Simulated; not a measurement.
All-electron atom: Fr XLVIII in [Kr] 4d4. Calculated with a radial shooting solver on a logarithmic mesh with Libxc functionals: non-relativistic Kohn-Sham, r2SCAN, spin-polarised, spherical densities, point nucleus; open shells are filled with parallel spins first (spin-orbit coupling, left out, can overturn this in heavy ions); meta-GGA in the generalised Kohn-Sham scheme; relativity is left out, which matters for an element this heavy.

Local quantities along the radius. ELF = 1/(1 + alpha^2) is the electron localisation function; alpha = (tau - tau_W)/tau_unif compares the Pauli kinetic energy density with that of the uniform gas (summed over spins).

```
   r/bohr * ELF (the largest magnitude, 0.999, reaches the edge; | marks zero)
 0.001188 |                                                      *
  0.00134 |                                                      *
 0.001511 |                                                      *
 0.001703 |                                                      *
 0.001921 |                                                      *
 0.002165 |                                                      *
 0.002442 |                                                      *
 0.002753 |                                                      *
 0.003104 |                                                      *
   0.0035 |                                                      *
 0.003946 |                                                      *
 0.004449 |                                                      *
 0.005016 |                                                      *
 0.005656 |                                                      *
 0.006377 |                                                      *
  0.00719 |                                                     *
 0.008106 |                                                     *
  0.00914 |                                                    *
  0.01031 |                                                   *
  0.01162 |                                                  *
   0.0131 |                                               *
  0.01477 |                                          *
  0.01665 |                                   *
  0.01878 |                           *
  0.02117 |                     *
  0.02387 |                  *
   0.0267 |                  *
   0.0301 |                    *
  0.03394 |                          *
  0.03827 |                               *
  0.04315 |                                    *
  0.04865 |                                      *
  0.05485 |                                      *
  0.06185 |                                  *
  0.06973 |                            *
  0.07862 |                      *
  0.08864 |                   *
  0.09995 |                     *
   0.1127 |                            *
   0.1271 |                                   *
   0.1433 |                                       *
   0.1615 |                                        *
   0.1821 |                                  *
   0.2053 |                      *
   0.2315 |            *
    0.261 |            *
   0.2943 |                         *
   0.3318 |                                      *
   0.3741 |                                            *
   0.4218 |                                            *
   0.4756 |                                         *
   0.5363 |                               *
   0.6046 |                *
   0.6817 |    *
   0.7686 |*
   0.8667 *
   0.9771 *
    1.102 *
```

On this mesh the ELF has minima near r = 0.027, 0.089, 0.23 bohr, which separate the shells, and maxima near 0.049 (0.71), 0.16 (0.74), 0.42 (0.82).

Cost: the calculation behind this took 0.13 s of wall time on one thread (processor not recorded).
